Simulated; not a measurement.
The same ligand exchange along the group Mg, Zn, Cd.

Isolated molecules relaxed with PBE0-D4/def2-TZVP; ΔE leaves out vibrations. CBS: MP2 limit from def2 TZ/QZ plus the TZ coupled-cluster correction, frozen cores. This one scheme is used for every species. Functionals use def2-TZVPP. Elements past krypton have def2 core potentials. For Cd, Mg outer-core shells are correlated without core-valence functions, which leaves a few kJ/mol of doubt a bond. Scalar relativity is left out up to krypton. Each species was taken in one conformer, which may not be the lowest.

| reaction | MP2/CBS(def2) (kJ/mol) | ωB97X-V (kJ/mol) | B97M-V (kJ/mol) | B2PLYP (kJ/mol) |
| --- | --- | --- | --- | --- |
| `[CH3][Mg][F]` + NH₃ → `[CH3][Mg][NH2]` + H–F | 126 | 133 | 137 | 133 |
| `[CH3][Zn][F]` + NH₃ → `[CH3][Zn][NH2]` + H–F | 65 | 77 | 85 | 75 |
| `[CH3][Cd][F]` + NH₃ → `[CH3][Cd][NH2]` + H–F | 55 | 73 | 81 | 69 |

(1) Give the CCSD(T)/CBS values in the same order. (An estimate is asked.)

Largest T1 diagnostic: 0.016, for `[CH3][Zn][F]`.

Results:

(1) The program gave: 126, 70, 62 kJ/mol.

Wall times of runs on species here (2 to 8 atoms): PBE0-D4/def2-TZVPP single point (8 runs), 0.15 to 2.7 s each; PBE0-D4/def2-TZVP vibrational analysis (8 runs), 1.2 to 64 s each. They ran on 2 to 4 threads of various AMD EPYC, Arm Neoverse and Intel Xeon processors (where recorded). Some hosts were shared, and the program was a development build.
